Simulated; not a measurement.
`BOC(F)Cl` → B• + C• + Cl• + F• + 3 H• + O•  (atomization)

Calculated with an electronic-structure code (gas phase, PBE0-D4/def2-TZVP geometries, no zero-point term in ΔE). CCSD(T)/CBS adds triple-zeta CCSD(T) − MP2 to the extrapolated MP2 energy (def2 sets, frozen cores). This one scheme is used for every species, atoms too. Functionals use def2-TZVPP. Open shells (•) are unrestricted, without spin–orbit coupling. Spin–orbit coupling would lower the free atoms: a little for B, C, Cl, F, O. Each species was taken in one conformer, which may not be the lowest.

(1) What is ΔE at CCSD(T)/CBS? (Best estimate.)

(2) What do these levels give: ωB97M-V, B2PLYP, PBE-QIDH, CAM-B3LYP, HF/def2-TZVPP, SCS-MP2/def2-QZVPP? (An estimate is asked.)

Largest T1 diagnostic among the species: 0.014.

Results:

(1) The program gave: +710.0 kcal/mol.

(2) The calculation gave: ωB97M-V 716.4, B2PLYP 704.8, PBE-QIDH 708.6, CAM-B3LYP 713.6, HF/def2-TZVPP 509.6, SCS-MP2/def2-QZVPP 715.5 kcal/mol.

From PBE to PBE0 (25 % exact exchange), in def2-TZVPP and without D4, ΔE moves by −19.7 kcal/mol: exact exchange takes away binding that semilocal exchange gives to molecules. At CCSD(T), def2-SVP lies −36.0 kcal/mol from the extrapolated value and def2-TZVPP −19.0 kcal/mol: correlation converges slowly with the basis, and small sets miss more of it in the bonded molecule than in its fragments. In def2-TZVPP, CCSD(T) changes the Hartree–Fock value by +181.5 kcal/mol (the triples alone add +13.4 kcal/mol) and MP2 changes it by +205.6 kcal/mol; breaking electron pairs costs correlation energy, which Hartree–Fock lacks.

For atomizations the MP2-based limit and the directly extrapolated one differ by several kJ/mol either way, and by 10 to 25 for some Ge, Se and Sn compounds, so smaller differences from it don't rank the levels.

Wall-clock times of runs on species here (8 atoms): PBE0-D4/def2-TZVPP single point, 4 s; CCSD(T)/def2-SVP single point, 6 s; wB97M-V/def2-TZVPP single point, 16 s; MP2/def2-QZVPP single point, 28 s; CCSD(T)/def2-TZVPP single point, 2.7 min; PBE0-D4/def2-TZVP vibrational analysis, 2.7 min. They ran on 2 threads of Arm Neoverse V1. The hosts were shared, so the times are rough. The program was a development build.
